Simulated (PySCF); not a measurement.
Predicted microwave data (PBE0-D3(BJ)/def2-SVP geometry optimisation, gas phase in PySCF) for one isomer of C4H7Al:

* Rotational constants: A = 15112, B = 2212, C = 2207 MHz
* Dipole components: |μa| = 0.58 D, |μb| = 0.00 D, |μc| = 0.47 D
* Inertial defect: -32.91 u·Å²
* κ: -1.00

**Question.** Which candidate fits, each taken in the one conformer that was computed?
A. `[CH2:1]=[C:2]1[CH2:3][C@@H:4]1[AlH2:5]` with C3–C4–Al5–H 179° and -5°
B. `[AlH2:1][C@@H:2]1[C@H:3]2[CH2:4][C@@H:5]12` with H–Al1–C2–C3 -146° and 34°
C. `CC#[C][AlH][CH3]`

**Answer.** B. It is [AlH2][C@@H]1[C@H]2C[C@@H]12, point group Cs. The candidates at the same level (rigid rotor, commonest isotopes):

| SMILES | A (MHz) | B (MHz) | C (MHz) | μa (D) | μb (D) | μc (D) | Δ (u·Å²) | point group | rotor |
| --- | --- | --- | --- | --- | --- | --- | --- | --- | --- |
| [AlH2][C@@H]1[C@H]2C[C@@H]12 | 15112 | 2212 | 2207 | 0.58 | 0.00 | 0.47 | -32.91 | Cs | – |
| CC#[C][AlH][CH3] | 14517 | 1401 | 1298 | 1.22 | 0.89 | 0.01 | -6.32 | – | near-prolate asymmetric top |
| C=C1C[C@@H]1[AlH2] | 6981 | 2797 | 2273 | 0.34 | 0.62 | 0.39 | -30.77 | C1 | asymmetric top |

`CC#[C][AlH][CH3]` has C 41 % too low; `C=C1C[C@@H]1[AlH2]` has A 54 % too low. In the right answer the mirror of this Cs structure is the ac plane, so μb vanishes by symmetry (the 0.01 D computed is a residue). No structure here is proved a minimum.

Cost: 3 timed runs behind this (PBE0-D3(BJ)/def2-SVP geometry optimisation; inputs of 12 atoms) took 22 to 43 s of wall time each, on one thread of Arm Neoverse V1 or Arm Neoverse V2. The hosts were shared with other jobs.
